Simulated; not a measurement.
Fr6+, configuration [Hg] 6p1.

Method: non-relativistic Kohn-Sham, LDA (Slater exchange, Perdew-Wang correlation), spin-unpolarised, spherical densities, point nucleus; relativity is left out, which matters for an element this heavy; computed with a radial shooting solver on a logarithmic mesh with Libxc functionals.

Energy parts (eV):
total: -611233.62
kinetic: 611055.47
electron-nucleus: -1446727.58
Hartree: 234956.51
exchange-correlation: -10518.02

Orbitals (lengths in bohr, moments of r in powers of bohr):
| orbital | occ. | eigenvalue (eV) | <1/r> |
|---|---|---|---|
| 1s | 2 | -89409.75 | 86.40 |
| 2s | 2 | -15352.56 | 20.43 |
| 2p | 6 | -14827.02 | 20.48 |
| 3s | 2 | -3820.921 | 7.997 |
| 3p | 6 | -3566.448 | 7.961 |
| 3d | 10 | -3089.673 | 7.906 |
| 4s | 2 | -960.7570 | 3.572 |
| 4p | 6 | -846.1173 | 3.493 |
| 4d | 10 | -632.8900 | 3.333 |
| 4f | 14 | -340.0362 | 3.065 |
| 5s | 2 | -242.6967 | 1.607 |
| 5p | 6 | -200.7497 | 1.513 |
| 5d | 10 | -129.1246 | 1.299 |
| 6s | 2 | -81.2011 | 0.7212 |
| 6p | 1 | -68.5781 | 0.6586 |

The highest occupied level is 6p at -68.578 eV. The density falls to 0.001 e/bohr^3 at r = 3.27 bohr.

The run behind this needed 0.19 s of wall time on one thread (processor not recorded).
